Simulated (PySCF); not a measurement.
## UHF on Rn²⁺ (radon, charge +2)

Configuration: [Xe] 4f14 5d10 6s1 6p5, high-spin 3P determinant (an excited configuration). Calculation: PySCF 2.14, in aug-cc-pVQZ-PP with one added diffuse shell each of s, p, d, f, g type with ECP60MDF (8s8p6d4f3g, 117 functions); scalar relativity through the core potential.

```json
{
 "Total energy": "-285.846511 hartree",
 "One-electron energy": "-479.2721 hartree",
 "Hartree (Coulomb) energy": "212.2860 hartree",
 "Exchange energy": "-18.8604 hartree",
 "⟨S²⟩": "2.0124",
 "⟨L²⟩": "2.024",
 "Sum of ⟨r⟩": "30.81 bohr",
 "Sum of ⟨r²⟩": "51.60 bohr²",
 "Traceless quadrupole moment −½Σ⟨3z² − r²⟩ along its main axis": "2.02 e·bohr²"
}
```

| shell | electrons | mean orbital energy (hartree) | spread (hartree) | rms radius, mean of both spins (bohr) |
| --- | --- | --- | --- | --- |
| 5s α | 1 | -9.14376 | 0 | 0.830 |
| 5s β | 1 | -9.10692 | 0 | 0.830 |
| 5p α | 3 | -6.35069 | 0.02528 | 0.931 |
| 5p β | 3 | -6.32778 | 0.00518 | 0.931 |
| 5d α | 5 | -2.89541 | 0.03033 | 1.14 |
| 5d β | 5 | -2.86643 | 0.01427 | 1.14 |
| 6s α | 1 | -1.86441 | 0 | 1.94 |
| 6p α | 3 | -1.15092 | 0.05898 | 2.38 |
| 6p β | 2 | -1.00424 | 0 | 2.38 |

Energies and moments cover only the electrons outside the core potential. Spin-orbit coupling, absent here, splits the open shell strongly.
